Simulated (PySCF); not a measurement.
**Where the electron goes**

Compound: C5H7OP.
Structure used (GFN2-xTB), in Å, numbered top down from 1:
```
atom  x, y, z in Å
O1     3.0313    0.8320   -0.8789
C2     2.5039    0.0781   -0.1671
P3     1.9454   -1.0467    0.8879
C4     0.1094   -0.7152    0.6500
C5    -0.4879   -0.7517   -0.7677
C6    -1.2794    0.5209   -0.4315
C7    -0.4295    0.7146    0.8331
H8    -0.3893   -1.4234    1.3171
H9     0.2509   -0.5931   -1.5511
H10   -1.0730   -1.6369   -1.0079
H11   -1.2192    1.3203   -1.1664
H12   -2.3252    0.3198   -0.2097
H13    0.3330    1.4816    0.7114
H14   -0.9712    0.8992    1.7586
```

Level of theory: PySCF 2.14.0, density-fitted response routines, TDDFT B3LYP/def2-SVPD, vertical, gas phase, core orbitals frozen in the response.

Frontier orbitals with the atoms that hold most of them (Löwdin shares over 4%, at most four atoms; ? is withheld):

```tsv
orbital	ε (eV)	atoms
LUMO+2	0.45	C6 14%, H12 10%, C7 10%, C5 10%
LUMO+1	-0.64	P3 34%, C2 30%, O1 21%, C4 6%
LUMO	-2.08	?
HOMO	?	?
HOMO-1	-7.72	P3 42%, C4 15%, C2 10%, C6 8%
HOMO-2	-8.99	C5 24%, C7 24%, C6 19%, C4 11%
HOMO-3	-9.01	C6 16%, C4 14%, C7 14%, C5 13%
```

Problem. Give the leading atoms of the HOMO.

Solution. P3 (bonded to 2 C) 45%; C2 (bonded to O and P) 25%; O1 (bonded to C) 16%; C4 (bonded to 2 C, P and H) 6%. By element: phosphorus 45%, carbon 32% or more, oxygen 16%.

Problem. Which atoms hold the LUMO, and with what shares?

Solution. C2 (bonded to O and P) 35%; O1 (bonded to C) 28%; P3 (bonded to 2 C) 20%; C4 (bonded to 2 C, P and H) 10%. By element: carbon 45% or more, oxygen 28%, phosphorus 20%.

Problem. What is the HOMO energy, and the HOMO–LUMO gap?

Solution. ε(HOMO) = -6.28 eV; the gap is 4.20 eV (0.1544 hartree).

Problem. How does S1 compare with the orbital gap of 4.20 eV?

Solution. S1 is at 2.73 eV (f = 0.0008), 1.47 eV below the gap, made of HOMO→LUMO (100%). Without the coupling terms of the response equations the lowest excitation would equal the gap.

Problem. Give energy, strength and leading configuration of S1 and S4, and follow the Löwdin shares of the leading atoms from the occupied to the empty orbital.

Solution. 
- S1 (2.73 eV, f 0.0008), HOMO→LUMO (100%): P3 45% → 20%, C2 25% → 35%, O1 16% → 28%
- S4 (5.93 eV, f 0.0001), HOMO-1→LUMO+1 (80%): P3 42% → 34%, C4 15% → 6%, C2 10% → 30%

One conformer stands for the species.

Time and hardware: the TDDFT B3LYP/def2-SVPD run behind this (14 atoms in its input) took 38 s on one thread (processor not recorded).
